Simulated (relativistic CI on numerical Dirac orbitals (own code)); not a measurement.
Inner-shell lines of Pd XXVII

These numbers are calculated, not measured: Dirac-Coulomb-Breit CI, orbitals from a KLI potential per configuration, model QED, valence Slater integrals scaled by 0.9 (own radial code, finite nucleus).

Configurations in the expansion (outside the closed core 1s2 2p6 3s2 3p6): 2s²3d², 2s3d²4p. Levels of other configurations are missing.

The table holds the strongest lines. The upper levels have an inner-shell vacancy. Auger decay, open to those above the ionisation limit, is not computed, and radiative decays to configurations outside the model are missing too. Absolute energies can be off by a few tenths of a per cent, and at this charge the scaling can make term splittings too narrow, so close lines can change order. LS names give the leading component, which can be well under half, for lower levels too. Brackets number the levels in order of energy.

```tsv
E (eV)	Upper	Lower	A (s⁻¹)	gA (s⁻¹)
3990.4	2s3d²4p ³G°5 [18]	2s²3d² ³F4 [4]	7.34e+12	8.07e+13
3990.5	2s3d²4p ⁵G°4 [14]	2s²3d² ³F3 [2]	6.13e+12	5.52e+13
3994.1	2s3d²4p ³H°5 [46]	2s²3d² ¹G4 [7]	4.98e+12	5.47e+13
4001.4	2s3d²4p ³F°4 [43]	2s²3d² ³F4 [4]	7.28e+12	6.55e+13
4003.0	2s3d²4p ³F°3 [37]	2s²3d² ³F3 [2]	9.82e+12	6.88e+13
4003.1	2s3d²4p ³G°4 [38]	2s²3d² ³F3 [2]	8.83e+12	7.95e+13
4003.1	2s3d²4p ³D°2 [59]	2s²3d² ³P1 [6]	1.17e+13	5.86e+13
4003.3	2s3d²4p ³G°5 [50]	2s²3d² ³F4 [4]	8.28e+12	9.11e+13
4004.1	2s3d²4p ³D°2 [40]	2s²3d² ³F3 [2]	1.07e+13	5.34e+13
4004.5	2s3d²4p ³F°2 [29]	2s²3d² ³F2 [1]	1.03e+13	5.16e+13
4004.6	2s3d²4p ³G°3 [30]	2s²3d² ³F2 [1]	1.53e+13	1.07e+14
4005.0	2s3d²4p ¹H°5 [77]	2s²3d² ¹G4 [7]	9.96e+12	1.10e+14
4006.0	2s3d²4p ³F°3 [58]	2s²3d² ³F4 [4]	1.03e+13	7.21e+13
4006.3	2s3d²4p ³F°4 [78]	2s²3d² ¹G4 [7]	9.36e+12	8.43e+13
4007.2	2s3d²4p ³P°2 [84]	2s²3d² ³P2 [8]	1.57e+13	7.85e+13
4008.5	2s3d²4p ¹P°1 [99]	2s²3d² ¹S0 [9]	1.94e+13	5.82e+13
4009.7	2s3d²4p ¹F°3 [85]	2s²3d² ¹G4 [7]	1.40e+13	9.79e+13
4010.3	2s3d²4p ³G°5 [89]	2s²3d² ¹G4 [7]	1.15e+13	1.27e+14
4012.8	2s3d²4p ¹H°5 [77]	2s²3d² ³F4 [4]	5.65e+12	6.21e+13
4013.4	2s3d²4p ³D°3 [95]	2s²3d² ³P2 [8]	8.25e+12	5.77e+13
```

Cost: the run behind this took 0.12 s (wall time) on one thread (processor not recorded).
